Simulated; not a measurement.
Computed with an electronic-structure code on PBE0-D4/def2-TZVP structures; ΔE is electronic, products minus reactants. CCSD(T)/CBS is the MP2 limit (def2-TZVPP, def2-QZVPP) plus CCSD(T) − MP2 in def2-TZVPP, frozen cores. Functionals use def2-TZVPP. For Ga, Se outer-core shells are correlated without core-valence functions, which leaves a few kJ/mol of doubt a bond. Scalar relativity is left out up to krypton. Each species was taken in one conformer, which may not be the lowest.

`C=C[CH2][GaH2]` + H₂Se → `[GaH2][SeH]` + `C=CC`  (ligand exchange at a Ga–C bond)

| level | ΔE (kJ/mol) |
| --- | --- |
| B97M-V | -119.1 |
| ωB97X-V | -124.4 |
| ωB97M-V | -121.0 |
| PBE-QIDH | -121.3 |
| PBE0 | -124.2 |
| MP2/def2-TZVPP | -113.8 |
| SCS-MP2/def2-TZVPP | -121.5 |
| CCSD/CBS(def2) | -124.0 |

Problem. What does CCSD(T)/CBS give? (An estimate is asked.)

Solution. The calculation gave: -118.0 kJ/mol. The listed levels differ from it by -1.1, -6.4, -3.0, -3.3, -6.2, 4.2, -3.5, -6.0 kJ/mol.

Problem. What do rigid-rotor, harmonic-oscillator terms from PBE0-D4/def2-TZVP frequencies (298.15 K, 1 bar) make of the CCSD(T)/CBS value? (Estimate.)

Solution. Computed: ΔZPE = +10.7 kJ/mol, ΔH = -108.2 kJ/mol, ΔS = 18 J/(mol·K), ΔG = -113.7 kJ/mol.

Largest T1 diagnostic among the species: 0.013.

In def2-TZVPP, CCSD(T) changes the Hartree–Fock value by +40.0 kJ/mol (the triples alone add +6.0 kJ/mol) and MP2 changes it by +44.7 kJ/mol. From PBE to PBE0 (25 % exact exchange), in def2-TZVPP and without D4, ΔE moves by −4.2 kJ/mol. The D4 term adds +7.2 kJ/mol with B3LYP and +3.8 kJ/mol with PBE0; it sums over pairs of atoms, weighted by their polarisabilities, and B3LYP, whose exchange is more repulsive, gets the larger term.

B3LYP here is the variant with VWN-RPA as its local correlation; programs differ in this.

CCSD(T)/CBS has its own doubt, a few kJ/mol and more with outer-core shells, so smaller differences from it don't rank the levels.

Wall times of runs on species here (3 to 11 atoms): PBE0-D4/def2-TZVPP single point (4 runs), 0.56 to 2.4 s each; B97M-V/def2-TZVPP single point (4 runs), 2.3 to 7.5 s each; wB97M-V/def2-TZVPP single point (4 runs), 1.8 to 9.5 s each; MP2/def2-QZVPP single point (3 runs), 7.5 to 20 s each; PBE0-D4/def2-TZVP relaxation (4 runs), 3.7 to 18 s each; PBE0-D4/def2-TZVP vibrational analysis (4 runs), 4.5 s to 2.1 min each. They ran on 2 to 4 threads of AMD EPYC 7R13 or Arm Neoverse V2 (where recorded). Some hosts were shared, so the times are rough. The program was a development build.
